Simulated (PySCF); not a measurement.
## Potential energy of PAt along the bond

Set-up: PySCF, scalar-relativistic core potentials, basis sets P cc-pV(D+d)Z, At cc-pVDZ-PP with ECP60. Energies in eV from P + At in their ground configurations at the same level. State: ³Σ⁻ (triplet), unpaired electrons π ↑↑.

All columns are r²SCAN. A positive dipole means P(−)At(+).

```tsv
R (Å)	E (eV)	μ (D)	Mulliken charge on P (basis-dependent)	HOMO (eV)	LUMO (eV)	Mayer bond order	⟨S²⟩
2.150	-1.087	1.62	-0.17	-5.10	-3.04	1.57	2.01
2.250	-1.734	1.33	-0.11	-5.32	-3.20	1.50	2.01
2.350	-2.082	1.00	-0.07	-5.52	-3.34	1.44	2.01
2.425	-2.204	0.75	-0.04	-5.66	-3.44	1.40	2.01
2.500	-2.239	0.49	-0.01	-5.79	-3.54	1.35	2.01
2.575	-2.211	0.23	0.02	-5.90	-3.63	1.32	2.01
2.675	-2.103	-0.11	0.04	-6.03	-3.74	1.27	2.01
2.800	-1.897	-0.52	0.07	-6.15	-3.90	1.21	2.02
2.950	-1.597	-0.97	0.10	-6.22	-4.40	1.13	2.03
3.150	-1.183	-1.47	0.12	-6.22	-4.92	1.00	2.10
```

A fit through these points gives, at Re = 2.501 Å, μ = 0.49 D and dμ/dR = -3.47 D/Å; the reduced mass is 26.99 u.

Problem. How strong is the fundamental in the double-harmonic approximation, I = 42.26·(dμ/dR)²/μred km/mol?

Solution. I = 42.26·(-3.47)²/26.99 = 18.9 km/mol at r²SCAN.

Spin–orbit coupling is left out, which matters for elements this heavy, above all for dissociation energies. The state was picked by a PBE0 search and need not be the measured ground state.
